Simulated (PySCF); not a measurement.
Identify the unknown among the candidates.

All candidates are C6H6O2.

- Rotational structure: rotational constants A, B, C: 2.760, 1.482, 1.132 GHz [GFN2-xTB]
- UV, strongest line: among the 8 lowest singlet transitions: S6 at 5.93 eV (209 nm, f = 0.024) [TDDFT B3LYP/def2-SVPD]
- Triplet: lowest triplet excitation (Tamm–Dancoff): 1.92 eV [TDA B3LYP/def2-SVPD]
- Polarisability: 77.0 au [B3LYP/def2-SVPD]
- Dipole: 1.23 D [B3LYP/def2-SVPD]
- UV, first state: lowest singlet excitation: 2.35 eV (527 nm, f = 0.000) [TDDFT B3LYP/def2-SVPD]

Electronic properties: PySCF, gas phase, density fitting. Levels stand in brackets. Geometry: GFN2-xTB, one conformer, isolated molecule.

**Question.** Which candidate is it?
A. `C=C(C#CC)OC=O`
B. `C#CCC(=C=O)OC`
C. `CC(=O)c1ccco1`

**Answer.** B. It is `C#CCC(=C=O)OC`. Numbering: `[CH:1]#[C:2][CH2:3][C:4](=[C:5]=[O:6])[O:7][CH3:8]`. Its formula, C6H6O2, gives 4 degrees of unsaturation: 0 rings and 4 π bonds in the structure found. S1 is mainly HOMO→LUMO (weight 0.99); the largest Löwdin shares of the orbital it empties are 0.26 on the outer carbon of cumulated double bonds, 0.22 on the ether oxygen, 0.21 on the oxygen bonded to C and 0.20 on the central carbon of a ketene, of the orbital it fills 0.38 on the central carbon of a ketene, 0.32 on the oxygen bonded to C, 0.10 on the outer carbon of cumulated double bonds and 0.07 on the ether oxygen. The optimised geometry has point group C1 and is an asymmetric top.

The others, at the same levels:
- `CC(=O)c1ccco1` fails: its computed lowest singlet excitation is 3.85 eV (322 nm, f = 0.000) (against 2.35 eV), lowest triplet excitation (Tamm–Dancoff) is 3.19 eV (against 1.92 eV) and strongest line among the 8 lowest singlet transitions is S2 at 4.94 eV (251 nm, f = 0.348) (against S6 at 5.93 eV).
- `C=C(C#CC)OC=O` fails: its computed lowest singlet excitation is 5.11 eV (242 nm, f = 0.085) (against 2.35 eV), lowest triplet excitation (Tamm–Dancoff) is 3.43 eV (against 1.92 eV) and static isotropic polarisability is 83.4 au (against 77.0 au).

Each candidate is one conformer, not necessarily the lowest. The conformers computed, where there is a choice (atom-mapped SMILES and torsion angles):
- `[CH:1]#[C:2][CH2:3][C:4](=[C:5]=[O:6])[O:7][CH3:8]`: C2–C3–C4–C5 -88°, C3–C4–O7–C8 -173°
- `[CH3:1][C:2](=[O:3])[c:4]1[cH:5][cH:6][cH:7][o:8]1`: C1–C2–C4–C5 180°
- `[CH2:1]=[C:2]([C:3]#[C:4][CH3:5])[O:6][CH:7]=[O:8]`: C1–C2–O6–C7 -26°, C2–O6–C7–O8 -1°

Timing: 3 timed runs behind this (TDDFT B3LYP/def2-SVPD; inputs of 14 atoms) took 24 to 44 s of wall time each, on one thread (processor not recorded).
